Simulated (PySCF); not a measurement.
Delta-SCF ions had no search for a lower state. Excitations are Tamm–Dancoff values on a coarser integration grid. The basis has no diffuse functions, so Rydberg states are missing or too high.

**C$_{3}$H$_{8}$Si, SMILES `C[SiH]1CC1` (charge 0, multiplicity 1)**

Level of theory: PBE0-D3(BJ)/def2-TZVP (PySCF).

| Quantity | Value |
|---|---|
| HOMO | -6.65 eV |
| dipole moment | 0.175 e·Å |
| HOMO–LUMO gap | 7.53 eV |
| LUMO | 0.88 eV |
| S1 excitation (TDA) | 6.61 eV |
| S1 oscillator strength | 0.007 |
| brightest of the four lowest singlets (TDA) | 6.74 eV |
| T1 excitation (TDA) | 5.27 eV |
| S1–T1 gap (TDA) | 1.33 eV |
| vertical ionisation energy (Delta-SCF) | 8.73 eV |
| total energy | -11112.75 eV |
| cost | about 100 core-seconds (a rough figure) |

```xyz
12

C      1.8530     0.2126    -0.0554
Si     0.1734    -0.1739     0.6494
C     -1.3349     0.6704     0.0069
C     -1.1787    -0.8094    -0.4316
H      2.3280     1.0342     0.4854
H      2.5125    -0.6564    -0.0017
H      1.7568     0.5041    -1.1035
H      0.1737    -0.5947     2.0694
H     -2.1630     0.8851     0.6744
H     -1.2379     1.4106    -0.7816
H     -1.9107    -1.5045    -0.0337
H     -0.9864    -0.9725    -1.4877
```
